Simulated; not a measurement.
All-electron atom: Cm III in [Rn] 5f8. Method: scalar-relativistic Kohn-Sham, exchange-only PBE, spin-unpolarised, spherical densities, finite nucleus; Fermi nuclear charge, rms radius 5.8153 fm; computed with a radial shooting solver on a logarithmic mesh with Libxc functionals.

Local quantities along the radius. ELF = 1/(1 + alpha^2) is the electron localisation function; alpha = (tau - tau_W)/tau_unif compares the Pauli kinetic energy density with that of the uniform gas; r v_xc is r times the local exchange-correlation potential (hartree bohr); s = |grad rho|/(2 (3 pi^2)^(1/3) rho^(4/3)) is the reduced gradient; -r V(r) is the screened charge that the Kohn-Sham potential presents (atomic units). tau is taken from the large components.

| r (bohr) | ELF | alpha | r v_xc | s | -r V(r) |
|---|---|---|---|---|---|
| 0.0008136 | 1.000 | 0.01850 | -0.1623 | 1.042 | 95.49 |
| 0.0009396 | 1.000 | 0.01977 | -0.1719 | 0.9700 | 95.40 |
| 0.001094 | 1.000 | 0.02138 | -0.1837 | 0.9041 | 95.29 |
| 0.001263 | 0.999 | 0.02324 | -0.1965 | 0.8503 | 95.17 |
| 0.001471 | 0.999 | 0.02563 | -0.2119 | 0.8018 | 95.02 |
| 0.001698 | 0.999 | 0.02845 | -0.2283 | 0.7633 | 94.85 |
| 0.001961 | 0.999 | 0.03197 | -0.2464 | 0.7316 | 94.66 |
| 0.002283 | 0.999 | 0.03671 | -0.2673 | 0.7051 | 94.43 |
| 0.002637 | 0.998 | 0.04254 | -0.2888 | 0.6863 | 94.19 |
| 0.003046 | 0.997 | 0.05017 | -0.3116 | 0.6735 | 93.90 |
| 0.003545 | 0.996 | 0.06104 | -0.3368 | 0.6664 | 93.56 |
| 0.004095 | 0.994 | 0.07520 | -0.3615 | 0.6656 | 93.18 |
| 0.004729 | 0.991 | 0.09499 | -0.3863 | 0.6705 | 92.76 |
| 0.005505 | 0.985 | 0.1252 | -0.4121 | 0.6817 | 92.25 |
| 0.006358 | 0.973 | 0.1675 | -0.4353 | 0.6975 | 91.70 |
| 0.007401 | 0.948 | 0.2350 | -0.4577 | 0.7180 | 91.05 |
| 0.008548 | 0.900 | 0.3328 | -0.4763 | 0.7379 | 90.34 |
| 0.009872 | 0.813 | 0.4797 | -0.4919 | 0.7522 | 89.55 |
| 0.01149 | 0.668 | 0.7049 | -0.5052 | 0.7496 | 88.61 |
| 0.01327 | 0.510 | 0.9802 | -0.5158 | 0.7148 | 87.61 |
| 0.01533 | 0.388 | 1.255 | -0.5260 | 0.6364 | 86.49 |
| 0.01784 | 0.336 | 1.406 | -0.5438 | 0.5129 | 85.17 |
| 0.02061 | 0.363 | 1.324 | -0.5802 | 0.3921 | 83.78 |
| 0.0238 | 0.458 | 1.088 | -0.6404 | 0.3092 | 82.26 |
| 0.02771 | 0.593 | 0.8281 | -0.7168 | 0.2815 | 80.49 |
| 0.032 | 0.697 | 0.6599 | -0.7862 | 0.3025 | 78.63 |
| 0.03725 | 0.745 | 0.5853 | -0.8449 | 0.3548 | 76.47 |
| 0.04302 | 0.725 | 0.6165 | -0.8804 | 0.4155 | 74.22 |
| 0.04968 | 0.629 | 0.7674 | -0.8941 | 0.4651 | 71.78 |
| 0.05784 | 0.468 | 1.065 | -0.8918 | 0.4662 | 69.00 |
| 0.0668 | 0.360 | 1.332 | -0.8951 | 0.3848 | 66.15 |
| 0.07714 | 0.374 | 1.294 | -0.9453 | 0.2631 | 63.15 |
| 0.08981 | 0.511 | 0.9785 | -1.057 | 0.2004 | 59.81 |
| 0.1037 | 0.651 | 0.7317 | -1.163 | 0.2326 | 56.48 |
| 0.1207 | 0.703 | 0.6500 | -1.225 | 0.3231 | 52.78 |
| 0.1394 | 0.627 | 0.7711 | -1.221 | 0.4169 | 49.16 |
| 0.161 | 0.437 | 1.135 | -1.170 | 0.4468 | 45.43 |
| 0.1875 | 0.312 | 1.484 | -1.138 | 0.3194 | 41.42 |
| 0.2165 | 0.404 | 1.214 | -1.238 | 0.1723 | 37.67 |
| 0.2501 | 0.604 | 0.8102 | -1.393 | 0.1716 | 33.96 |
| 0.2911 | 0.712 | 0.6367 | -1.482 | 0.2780 | 30.12 |
| 0.3362 | 0.681 | 0.6844 | -1.460 | 0.4136 | 26.66 |
| 0.3883 | 0.519 | 0.9631 | -1.349 | 0.5321 | 23.43 |
| 0.452 | 0.323 | 1.447 | -1.215 | 0.5143 | 20.26 |
| 0.522 | 0.337 | 1.402 | -1.193 | 0.3450 | 17.52 |
| 0.6077 | 0.537 | 0.9276 | -1.293 | 0.2770 | 14.90 |
| 0.7018 | 0.639 | 0.7521 | -1.341 | 0.3473 | 12.59 |
| 0.8105 | 0.590 | 0.8331 | -1.310 | 0.4468 | 10.48 |
| 0.9436 | 0.471 | 1.061 | -1.233 | 0.5130 | 8.551 |
| 1.09 | 0.406 | 1.208 | -1.171 | 0.5143 | 7.027 |
| 1.258 | 0.437 | 1.136 | -1.141 | 0.5054 | 5.798 |
| 1.465 | 0.516 | 0.9693 | -1.114 | 0.5591 | 4.781 |
| 1.692 | 0.550 | 0.9038 | -1.052 | 0.6894 | 4.037 |
| 1.954 | 0.505 | 0.9901 | -0.9426 | 0.9007 | 3.473 |
| 2.275 | 0.367 | 1.314 | -0.7935 | 1.237 | 3.041 |
| 2.627 | 0.196 | 2.027 | -0.6598 | 1.716 | 2.767 |
| 3.058 | 0.066 | 3.773 | -0.5690 | 2.499 | 2.608 |
| 3.532 | 0.016 | 7.812 | -0.5141 | 3.692 | 2.527 |
| 4.079 | 0.003 | 18.01 | -0.4376 | 5.651 | 2.442 |
| 4.749 | 0.000 | 46.74 | -0.3273 | 9.214 | 2.328 |
| 5.484 | 0.000 | 119.9 | -0.2244 | 15.38 | 2.225 |

On this mesh the ELF has minima near r = 0.018, 0.067, 0.19, 0.45, 1.1 bohr, which separate the shells, and maxima near 0.037 (0.74), 0.12 (0.70), 0.29 (0.71), 0.70 (0.64), 1.7 (0.55).

Self-consistent cycle (total energy in hartree, residual of the potential): 1: -31173.94622, 2e+01; 2: -31191.24929, 1e+01; 3: -31193.09616, 1e+00; 4: -31192.35925, 1e+00; 5: -31192.61790, 4e-01; 6: -31192.67470, 1e-01; 7: -31192.67906, 3e-03; 8: -31192.67915, 9e-03; 9: -31192.67920, 8e-04; 10: -31192.67920, 5e-04; 11: -31192.67920, 4e-05; 12: -31192.67920, 4e-06; 13: -31192.67920, 5e-08; 14: -31192.67920, 2e-08; 15: -31192.67920, 2e-08.

The run behind this took 0.24 s (wall time) on one thread of Arm Neoverse N1. The host was shared, so the time is rough.
